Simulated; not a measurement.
Two isomers of C2H4SSi: A = `S[SiH]1C=C1`, B = `C#C[SiH2]S`.

Calculated with an electronic-structure code (gas phase, PBE0-D4/def2-TZVP geometries, no zero-point term in ΔE). CCSD(T)/CBS adds triple-zeta CCSD(T) − MP2 to the extrapolated MP2 energy (def2 sets, frozen cores). Functionals use def2-TZVPP. B3LYP here is the variant with VWN-RPA as its local correlation; programs differ in this. One conformer a species, not always the lowest.

A:

Z-matrix (Å, degrees):
```
Si
C 1 1.794
C 1 1.794 2 43.9
S 1 2.131 2 121.8 3 -104.5
H 1 1.480 2 123.6 3 105.5
H 2 1.084 1 157.3 3 176.0
H 3 1.084 1 157.3 2 -176.1
H 4 1.343 1 93.4 2 -154.0
```

B:

```xyz
8

C     2.229   -0.597   -0.495
C     1.049   -0.390   -0.358
Si   -0.730   -0.075   -0.148
S    -0.883    1.331    1.451
H     3.272   -0.779   -0.616
H    -1.423   -1.345    0.179
H    -1.288    0.473   -1.407
H    -2.225    1.381    1.395
```

Task: Which is lower in electronic energy at CCSD(T)/CBS, and by how much? (Best estimate.)

Result: the program gave: B, by 6.4 kcal/mol.

Task: Give E(B) − E(A) in kcal/mol with CCSD(T)/def2-TZVPP, B2PLYP, B3LYP-D4, CCSD(T)/def2-SVP, ωB97M-V, PBE0-D4, PBE-D4. (Best estimate.)

Result: the program gave: CCSD(T)/def2-TZVPP -6.9, B2PLYP -7.5, B3LYP-D4 -6.3, CCSD(T)/def2-SVP -7.1, ωB97M-V -3.7, PBE0-D4 0.0, PBE-D4 -0.6. None reverses the order clearly.

Task: Does the order hold for the free energy at 298.15 K (harmonic terms from PBE0-D4)? (Best estimate.)

Result: Computed: Yes: G(B) − G(A) = -8.6 kcal/mol, for one conformer each.

Largest T1 diagnostic: 0.012.

From r2SCAN to r2SCAN0 (25 % exact exchange), in def2-TZVPP and without D4, E(B) − E(A) moves by +0.9 kcal/mol. In def2-TZVPP, CCSD(T) changes the Hartree–Fock value by +4.0 kcal/mol (the triples alone add +0.5 kcal/mol) and MP2 changes it by +3.6 kcal/mol.

Wall-clock times of runs on species here (8 atoms): CCSD(T)/def2-SVP single point (2 runs), 2.6 s each; PBE0-D4/def2-TZVPP single point (2 runs), 3.2 to 3.5 s each; B3LYP-D4/def2-TZVPP single point (2 runs), 6 s each; wB97M-V/def2-TZVPP single point (2 runs), 13 to 15 s each; PBE0-D4/def2-TZVP relaxation (2 runs), 22 to 52 s each; PBE0-D4/def2-TZVP vibrational analysis (2 runs), 2 to 2.1 min each. They ran on 2 threads of Arm Neoverse V1. The hosts were shared with other jobs. The program was a development build.
